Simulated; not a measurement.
Results of a calculation; reference values are marked as such.
Am2+, configuration [Hg] 5f7 6p5 6d1 (not the ground configuration). Code: a radial shooting solver on a logarithmic mesh with Libxc functionals. Model: Dirac Kohn-Sham, exchange-only PBE, spin-unpolarised, spherical densities, finite nucleus; open shells are shared between the two j in proportion to 2j + 1; Fermi nuclear charge, rms radius 5.9048 fm.

Radial electron density D(r) = 4 pi r^2 rho(r):

r (bohr),D(r) (e/bohr)
0.001181,33.60
0.001385,40.77
0.001626,49.12
0.001908,58.70
0.002239,69.47
0.002627,81.30
0.003083,93.94
0.003618,106.9
0.004246,119.6
0.004983,131.3
0.005847,140.8
0.006917,147.6
0.008117,150.1
0.009526,148.8
0.01118,144.0
0.01312,137.7
0.01539,132.4
0.01807,131.3
0.0212,136.7
0.02488,148.9
0.02919,165.2
0.03426,179.5
0.0402,185.4
0.04718,179.4
0.05537,164.9
0.06497,152.3
0.07625,151.8
0.08948,165.0
0.105,179.3
0.1232,177.6
0.1446,154.5
0.1697,125.7
0.1991,113.8
0.2337,123.0
0.2742,132.7
0.3218,121.4
0.3777,91.02
0.4432,61.62
0.5201,47.12
0.6103,43.54
0.7162,39.98
0.8405,32.37
0.9863,23.83
1.167,17.15
1.369,12.89
1.607,9.423
1.886,6.263
2.213,3.674
2.597,1.911
3.047,0.9041
3.576,0.4008
4.196,0.1669
4.924,0.06246
5.779,0.01941
6.782,0.004606
7.958,0.0007768

D(r) has 4 maxima, at r = 0.00831, 0.0402, 0.113, 0.276 bohr, and minima at 0.0172, 0.0709, 0.199 bohr, inside which lie 2.08, 10.89, 30.27 electrons.

Cost: the run behind this needed 0.25 s of wall time on one thread (processor not recorded).
